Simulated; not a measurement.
Reaction (substitution at a C–S bond): `C=CSCC` + `[OH][InH2]` → `C=C[O][InH2]` + `CCS`

Computed with an electronic-structure code on PBE0-D4/def2-TZVP structures; ΔE is electronic, products minus reactants. CCSD(T)/CBS adds triple-zeta CCSD(T) − MP2 to the extrapolated MP2 energy (def2 sets, frozen cores). Functionals use def2-TZVPP. B3LYP here is the variant with VWN-RPA as its local correlation; programs differ in this. Elements past krypton have def2 core potentials. For In outer-core shells are correlated without core-valence functions, which leaves a few kJ/mol of doubt a bond. Each species was taken in one conformer, which may not be the lowest.

```tsv
level	ΔE (kcal/mol)	difference from CCSD(T)/CBS
PBE-D4	5.8	-0.3
r2SCAN-D4	5.3	-0.8
PBE0-D4	5.2	-0.9
B3LYP-D4	4.6	-1.5
ωB97X-V	4.2	-1.9
ωB97M-V	4.8	-1.3
B2PLYP	4.7	-1.4
PBE	5.1	-1.0
r2SCAN	5.0	-1.1
PBE0	4.6	-1.5
B3LYP	3.4	-2.7
HF/def2-TZVPP	0.1	-6.0
MP2/def2-TZVPP	7.2	1.1
SCS-MP2/def2-TZVPP	5.8	-0.3
CCSD/def2-TZVPP	4.3	-1.8
CCSD(T)/def2-TZVPP	5.1	-1.0
HF/def2-QZVPP	0.0	-6.1
MP2/def2-QZVPP	7.8	1.7
SCS-MP2/def2-QZVPP	6.4	0.3
HF/CBS(def2)	0.0	-6.1
MP2/CBS(def2)	8.2	2.1
CCSD/CBS(def2)	5.3	-0.8
CCSD(T)/CBS	6.1	0
```

Largest T1 diagnostic among the species: 0.017.

The D4 term adds +1.2 kcal/mol with B3LYP and +0.7 kcal/mol with PBE0; it sums over pairs of atoms, weighted by their polarisabilities, and B3LYP, whose exchange is more repulsive, gets the larger term. In def2-TZVPP, CCSD(T) changes the Hartree–Fock value by +5.0 kcal/mol (the triples alone add +0.8 kcal/mol) and MP2 changes it by +7.2 kcal/mol.

CCSD(T)/CBS has its own doubt, a few kJ/mol and more with outer-core shells, so smaller differences from it don't rank the levels.

Wall times of runs on species here (5 to 13 atoms): PBE-D4/def2-TZVPP single point (4 runs), 1 to 12 s each on 2 to 4 threads, plus one NVIDIA H100 GPU for one of the runs; PBE0-D4/def2-TZVP vibrational analysis (3 runs), 24 to 62 s each on 2 to 4 threads, plus one NVIDIA H100 GPU for one of the runs. They ran on AMD EPYC 7R13 or Intel Xeon Platinum 8259CL. The hosts and some GPUs were shared with other jobs. The program was a development build.
